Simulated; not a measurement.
Born–Oppenheimer molecular dynamics of H$_{7}$N$_{3}$Si (11 atoms, charge 0, multiplicity 1). It starts from a relaxed structure.

Method: RKS PBE/6-31G*.

| Item | Value |
| --- | --- |
| ensemble | NVE (velocity Verlet) |
| time step | 1 fs |
| steps asked | 150 |
| starting velocities drawn for | 300 K |
| masses | H 3.016 u |
| seed | 297216 |

First frame:

```xyz
11
Properties=species:S:1:pos:R:3
Si -0.057 -0.009 0.037
N -0.019 -0.196 1.773
H -0.900 -0.236 2.289
H 0.678 0.335 2.295
H 1.402 0.123 -0.315
N -0.782 1.334 -0.810
H -1.778 1.523 -0.684
H -0.255 2.206 -0.863
N -1.013 -1.363 -0.482
H -0.814 -2.275 -0.072
H -1.228 -1.443 -1.476
```

Problem. What does the run give?

Solution. The run went to its last step.

```json
{
  "steps done": "150",
  "time covered": "150 fs",
  "mean temperature over the second half": "153 K",
  "spread of the potential energy over the second half": "2.4 meV per atom",
  "mean potential energy of the second half above the start": "15.6 meV per atom"
}
```

The conserved energy stayed within 0.17 meV per atom of its start (net change 0.061 meV per atom), so the integration is sound. Over the second half the temperature averaged 0.51 of the 300 K drawn at the start: a run that starts near a minimum puts about half its kinetic energy into the potential. A run of 0.15 ps of so small a system gives no equilibrium averages.

Problem. What happens to the structure?

Solution. The same pairs are bonded in the first frame and the last. Pairs count as bonded within 1.25 times the sum of covalent radii (0.12 Å more for H–H). The details hang on the random start.

Problem. How do temperature and energy run in time?

Solution. 
| time (fs) | T (K) | potential energy less start (eV) | conserved less start (meV/atom) |
| --- | --- | --- | --- |
| 0.0 | 300 | 0.000 | 0.00 |
| 7.0 | 188 | 0.131 | 0.08 |
| 14.0 | 159 | 0.165 | 0.08 |
| 21.0 | 152 | 0.173 | 0.10 |
| 28.0 | 105 | 0.228 | 0.13 |
| 35.0 | 79 | 0.258 | 0.13 |
| 42.0 | 91 | 0.244 | 0.12 |
| 49.0 | 151 | 0.174 | 0.05 |
| 56.0 | 121 | 0.209 | 0.09 |
| 63.0 | 195 | 0.122 | 0.04 |
| 70.0 | 151 | 0.174 | 0.10 |
| 77.0 | 139 | 0.188 | 0.13 |
| 84.0 | 181 | 0.140 | 0.12 |
| 91.0 | 143 | 0.184 | 0.14 |
| 98.0 | 122 | 0.208 | 0.11 |
| 105.0 | 132 | 0.197 | 0.08 |
| 112.0 | 192 | 0.126 | 0.02 |
| 119.0 | 152 | 0.172 | 0.05 |
| 126.0 | 172 | 0.150 | 0.05 |
| 133.0 | 164 | 0.159 | 0.09 |
| 140.0 | 127 | 0.203 | 0.14 |
| 147.0 | 151 | 0.174 | 0.12 |

Time of the run: 6.3 min on 1 thread of Arm Neoverse V2 (shared host), peak memory 0.12 GiB.
